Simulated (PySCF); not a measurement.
PySCF input for Al(H)2(F)(OMe2) (C2H8AlFO), SMILES COC.[F][AlH2] (of its parts, which are bonded in the computed structure), neutral, multiplicity 1, PBE0/pcSseg-1. Geometry optimised at ωB97X-D3(BJ)/def2-SVP. The structure was generated by enumeration; whether it is a known compound was not checked.

```python
import numpy as np
from pyscf import gto, scf, dft
from pyscf.prop.nmr import rks as nmr

mol = gto.M(
    atom='''
    Al    0.26931418   -1.24729502   -0.11685009
    H     1.63582605   -1.58435428    0.62651785
    H     0.12174983   -1.44653648   -1.69377752
    F    -1.16753349   -1.48097694    0.75655919
    C     1.35836979    1.46305408   -0.48900276
    O     0.26024228    0.72167898    0.03399006
    C    -0.99788050    1.40306833    0.02947304
    H     1.47791100    2.39577642    0.08395783
    H     2.25443990    0.83936012   -0.36893366
    H     1.19556912    1.68973201   -1.55561758
    H    -1.28774537    1.65193609   -1.00486041
    H    -0.91564935    2.31938568    0.63435354
    H    -1.72025798    0.70816167    0.47363631
    ''',
    basis='pcSseg-1',
    charge=0,
    spin=0,
    max_memory=1600,
    verbose=3,
)
mf = dft.RKS(mol, xc='pbe0')
mf.grids.level = 3
mf.conv_tol = 1e-10
mf.max_cycle = 100
mf.kernel()
n = nmr.NMR(mf)
n.verbose = 2
n.max_cycle_cphf = 60
sigma = n.kernel()
print('atom   isotropic/ppm   span/ppm')
for i, s in enumerate(sigma):
    w = np.linalg.eigvalsh((s + s.T) / 2)
    print(f'{mol.atom_symbol(i):2s}{i + 1:3d} {w.mean():14.3f} {w[2] - w[0]:11.3f}')
```

Log of the run:

```
converged SCF energy = -498.162380219362
atom   isotropic/ppm   span/ppm
Al  1        441.012     128.059
H   2         27.342       8.174
H   3         27.370       8.007
F   4        368.956     101.998
C   5        125.050      90.775
O   6        329.350      71.061
C   7        123.265      90.313
H   8         27.973       9.733
H   9         27.157      10.084
H  10         27.997       9.448
H  11         28.120       9.246
H  12         28.038       9.481
H  13         26.252      10.043
```

The calculation finished and met its thresholds.

Cost: around 60 core-seconds (rough).
